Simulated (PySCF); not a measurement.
These 3 structures share the formula C4H5F3. Method: PBE0-D3(BJ)/def2-SVP geometry optimisation, gas phase (PySCF 2.14.0). One conformer each; no zero-point energy, no entropy. No frequencies were run at this level. Point groups hold within 0.08 Å.

Question: Rank from lowest to highest electronic energy at this level (kJ/mol).
A. `FC(F)(F)C1CC1`
B. `[CH2:1]=[CH:2][CH2:3][C:4]([F:5])([F:6])[F:7]` with C1–C2–C3–C4 128°
C. `C[C@]1(F)CC1(F)F` (1,1,2-trifluoro-2-methylcyclopropane)

Answer: A (0.0), B (3.0), C (92.0).

Neighbours about 10 kJ/mol apart or less (FC(F)(F)C1CC1 and C=CCC(F)(F)F) can change places with a better method, another conformer or zero-point energy.

```json
{"SMILES": "FC(F)(F)C1CC1", "E (Eh)": "-454.15461", "E rel (kJ/mol)": "0.0", "dipole (D)": "2.32", "point group": "Cs", "A, B, C (MHz)": "4466, 2155, 2029"}
{"SMILES": "C=CCC(F)(F)F", "E (Eh)": "-454.15346", "E rel (kJ/mol)": "3.0", "dipole (D)": "2.07", "point group": "C1", "A, B, C (MHz)": "5026, 1647, 1624"}
{"SMILES": "C[C@]1(F)CC1(F)F", "E (Eh)": "-454.11955", "E rel (kJ/mol)": "92.0", "dipole (D)": "2.24", "point group": "C1", "A, B, C (MHz)": "3668, 2546, 1966"}
```

How do the relative energies change in single points at PBE0/pcSseg-1 (no added dispersion term) on the same geometries?

```csv
SMILES,PBE0-D3(BJ)/def2-SVP (kJ/mol),PBE0/pcSseg-1 (kJ/mol),shift
FC(F)(F)C1CC1,0.0,4.0,+4.0
C=CCC(F)(F)F,3.0,0.0,-3.0
C[C@]1(F)CC1(F)F,92.0,92.5,+0.5
```

Each column counts from its own lowest isomer. C=CCC(F)(F)F becomes the lowest; the largest shift is 4.0 kJ/mol.

As an exercise, what shares would exp(−E/RT) give at 2000 K from these electronic energies alone (no entropy, no degeneracies)?

RT = 16.629 kJ/mol: FC(F)(F)C1CC1 54.4 %, C=CCC(F)(F)F 45.4 %, C[C@]1(F)CC1(F)F 0.2 %.

Wall time of the runs with 12 atoms in the input: PBE0/pcSseg-1 NMR shielding (3 runs), 9.5 to 14 s each; PBE0-D3(BJ)/def2-SVP geometry optimisation (3 runs), 35 to 66 s each. They ran on one thread (processor not recorded). This isn't a like-for-like benchmark.
